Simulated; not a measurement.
All-electron atom: Bh4+ in [Rn] 5f14 6d3. All-electron calculation, scalar-relativistic Kohn-Sham, LDA (Slater exchange, Perdew-Wang correlation), spin-polarised, spherical densities, finite nucleus; open shells are filled with parallel spins first (spin-orbit coupling, left out, can overturn this in heavy ions); Fermi nuclear charge, rms radius 5.97 fm (estimated from 0.836 A^(1/3) + 0.57 fm). Program: a radial shooting solver on a logarithmic mesh with Libxc functionals.

Normalised radial functions P(r) = r R(r), r in bohr:

```
   r/bohr * 5f down, o 7s up (the largest magnitude, 1.2, reaches the edge; | marks zero, & curves that meet)
 0.002538                             * o
 0.004005                             * o
 0.006318                             *o
  0.01005                             &
  0.01585                            o*
  0.02521                           o *
  0.03978                            o|*
  0.06327                             | o*
  0.09983                             |  o     *
   0.1575                          o  |              *
   0.2505                           o |          *
   0.3952                   *         |     o
   0.6286  *                      o   |
   0.9917        *            o       |
    1.577                     *       |          o
    2.488                            *|                o
    3.926                             *    o
    6.244                             &
```

5f down: eigenvalue -78.081 eV, 1 radial node at r = 0.326 bohr, <r> = 0.824 bohr, 90 % of the charge inside 1.26 bohr. 7s up (empty): eigenvalue -42.186 eV, 6 radial nodes at r = 0.0113, 0.0488, 0.126, 0.273, 0.560, 1.23 bohr, <r> = 2.34 bohr, 90 % of the charge inside 3.28 bohr.

Run time: the calculation behind this took 0.51 s (wall time) on one thread (processor not recorded).
